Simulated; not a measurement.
Reactions of `B[S][GaH][Cl]`.

Program: an electronic-structure code. Geometries: PBE0-D4/def2-TZVP. ΔE: electronic, gas phase. CBS: MP2 limit from def2 TZ/QZ plus the TZ coupled-cluster correction, frozen cores. This one scheme is used for every species. Functionals use def2-TZVPP. For Ga, Se outer-core shells are correlated without core-valence functions, which leaves a few kJ/mol of doubt a bond. Scalar relativity is left out up to krypton. Each species was taken in one conformer, which may not be the lowest.

```tsv
reaction	HF/CBS(def2) (kcal/mol)	PBE-D4 (kcal/mol)	ωB97M-V (kcal/mol)	B2PLYP (kcal/mol)	CCSD(T)/CBS(def2) (kcal/mol)
`B[S][GaH][Cl]` + `BNCC=C` → `BN(B)CC=C` + `[SH][GaH][Cl]`	-4.8	-0.5	-3.5	-2.4	-3.0
`B[S][GaH][Cl]` + `BOC(C)C` → `CC(C)[O][GaH][Cl]` + `BSB`	26.2	25.0	25.3	25.1	24.3
`B[S][GaH][Cl]` + `[NH2][AlH][CH2][SiH3]` → `[SiH3][CH2][GaH][Cl]` + `B[S][AlH][NH2]`	-2.8	-2.0	-2.5	-2.7	-3.7
`B[S][GaH][Cl]` + `BS` → `BSB` + `[SH][GaH][Cl]`	2.4	6.0	4.7	4.6	4.5
`B[S][GaH][Cl]` + `C#N` → `N#[C][GaH][Cl]` + `BS`	7.8	10.9	9.4	9.3	10.6
`B[S][GaH][Cl]` + `OCS` → `BSCO` + `[SH][GaH][Cl]`	-5.1	-7.9	-6.7	-6.8	-6.3
`B[S][GaH][Cl]` + H–F → `[F][GaH][Cl]` + `BS`	-6.5	-1.3	-2.8	-3.8	0.1
`B[S][GaH][Cl]` + `CNC` → `BN(C)C` + `[SH][GaH][Cl]`	-17.5	-17.7	-18.8	-18.7	-18.3
`B[S][GaH][Cl]` + `OC1CC1` → `BC1(O)CC1` + `[SH][GaH][Cl]`	20.8	11.5	12.8	14.6	13.7
`B[S][GaH][Cl]` + `[SiH3][SiH2][SeH]` → `B[Se][SiH2][SiH3]` + `[SH][GaH][Cl]`	0.4	-0.5	-0.2	-0.3	-1.1
```

Largest T1 diagnostic: 0.015, for `BS`.

Wall-clock times of runs on species here (2 to 15 atoms): PBE-D4/def2-TZVPP single point (23 runs), 0.2 to 9.1 s each on 2 to 4 threads, plus one NVIDIA H100 GPU for one of the runs; PBE0-D4/def2-TZVP vibrational analysis (21 runs), 1.2 s to 5 min each on 2 to 4 threads. They ran on various AMD EPYC, Arm Neoverse and Intel Xeon processors (where recorded). Some hosts and some GPUs were shared, and the program was a development build.
